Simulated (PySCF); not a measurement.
Species: C₉H₇NSi.
Numbering: `[N:1]#[C:2][C:3]1=[CH:4][c:5]2[cH:6][cH:7][cH:8][cH:9][c:10]2[SiH2:11]1`

Cartesian coordinates in Å at the PBE0-D3(BJ)/def2-SVP level; atoms count from 1:
```xyz
18
C9H7NSi angstrom
N      4.5305    1.0765   -1.3426
C      3.4703    0.7387   -1.0080
C      2.2019    0.2986   -0.5597
C      1.0269    0.6340   -1.1560
C     -0.2039    0.0969   -0.5716
C     -1.4857    0.3470   -1.0677
C     -2.5895   -0.2196   -0.4308
C     -2.4180   -1.0283    0.6921
C     -1.1358   -1.2811    1.1922
C     -0.0244   -0.7241    0.5693
Si     1.8193   -0.8187    0.9155
H      0.9773    1.2788   -2.0397
H     -1.6196    0.9811   -1.9479
H     -3.5943   -0.0279   -0.8143
H     -3.2893   -1.4672    1.1837
H     -1.0192   -1.9177    2.0734
H      2.2372   -0.2279    2.2197
H      2.4043   -2.1841    0.7795
```

NICS = −σ at a ghost point: NICS(0) at the centroid of the ring atoms, NICS(1) 1 Å to either side along the normal of their mean plane, zz for the tensor component along that normal. Level: GIAO KT2/pcSseg-2 (PySCF, non-relativistic, gas phase) on the PBE0-D3(BJ)/def2-SVP geometry, one conformer.

Ring bond lengths (Å): C3–C4 1.360, C4–C5 1.465, C5–C10 1.417, C10–Si11 1.878, Si11–C3 1.890; C5–C6 1.397, C6–C7 1.395, C7–C8 1.394, C8–C9 1.399, C9–C10 1.390, C10–C5 1.417.

What do the NICS probes read (ppm)?

```tsv
ring	type	NICS(0)	NICS(1), two faces	NICS(1)zz, two faces	rms pucker (Å)	centre to ring atoms, mean (Å)
C3–C4–C5–C10–Si11	5-membered ring with Si; formal bonds 1 aromatic, 1 double, 3 single	1.1	-0.7 / -0.7	4.9 / 4.9	0.00	1.36
C5–C6–C7–C8–C9–C10	6-membered carbocycle; formal bonds all aromatic	-6.3	-8.6 / -8.6	-24.0 / -24.0	0.00	1.40
```

What can be read from them?

- C3–C4–C5–C10–Si11: mean NICS(1)zz 4.9 ppm, deshielded. Si11 has four or more neighbours, so the value isn't read as a sign of a π ring current.
- C5–C6–C7–C8–C9–C10: mean NICS(1)zz -24.0 ppm, shielded. For a flat ring without four-coordinate atoms the NICS criterion counts such a value as aromatic, though in fused rings the probe also feels the neighbouring ring.

And the bond-length index? HOMA = 1 − mean of α(R − Ropt)² over the ring bonds, with Krygowski's 1993 parameters (CC: Ropt 1.388 Å, α 257.7 Å⁻²).

- C5–C6–C7–C8–C9–C10: HOMA 0.95 = 1 − EN − GEO, with mean bond length 1.399 Å, EN = α(Ropt − mean)² = 0.030 and GEO = α × variance = 0.019. The geometric and the magnetic index point the same way.

At the second NICS(1) probe listed for ring C3–C4–C5–C10–Si11, 1 Å off the ring, what do the in-plane components average?

The isotropic value is a third of the trace: (3 × -0.7 − (4.9))/2 = -3.5 ppm.

What are the shieldings of the ring atoms and their hydrogens in the same run (means over atoms taken as equivalent)?

| atoms | environment | σ isotropic (ppm) |
| --- | --- | --- |
| C3 | fully substituted alkene carbon | 73.9 |
| C4 | alkene CH carbon | 18.9 |
| C5 | substituted aromatic carbon | 33.6 |
| C6 | aromatic CH carbon | 56.4 |
| C7 | aromatic CH carbon | 52.4 |
| C8 | aromatic CH carbon | 53.1 |
| C9 | aromatic CH carbon | 49.4 |
| C10 | substituted aromatic carbon | 50.9 |
| Si11 | SiH2 silicon | 389.4 |
| H12 | vinylic hydrogen | 23.31 |
| H13 | aromatic hydrogen | 23.82 |
| H14 | aromatic hydrogen | 23.80 |
| H15 | aromatic hydrogen | 23.87 |
| H16 | aromatic hydrogen | 23.57 |

The list is cut; further classes of hydrogen are left out.

How do the values depend on the level or the medium?

```
                                 level  NICS(0), C3–C4–C5–C10–Si11  mean NICS(1)zz, C3–C4–C5–C10–Si11  NICS(0), C5–C6–C7–C8–C9–C10  mean NICS(1)zz, C5–C6–C7–C8–C9–C10
                     KT2/pcSseg-2, gas                         1.1                                4.9                         -6.3                               -24.0
                    PBE0/pcSseg-1, gas                         1.6                                4.9                         -7.2                               -25.7
PBE0/pcSseg-1, IEF-PCM dichloromethane                         1.4                                4.5                         -7.0                               -25.9
       PBE0/pcSseg-1, IEF-PCM methanol                         1.4                                4.4                         -7.0                               -26.0
```

The geometry is the same throughout; the continuum's cavity takes Bondi-type radii × 1.2.

The run took 2.9 min of wall time on one thread of an Arm Neoverse V2 (shared host), and the process peaked at 1.4 GiB of memory. This is the whole shielding run at KT2/pcSseg-2, SCF included.
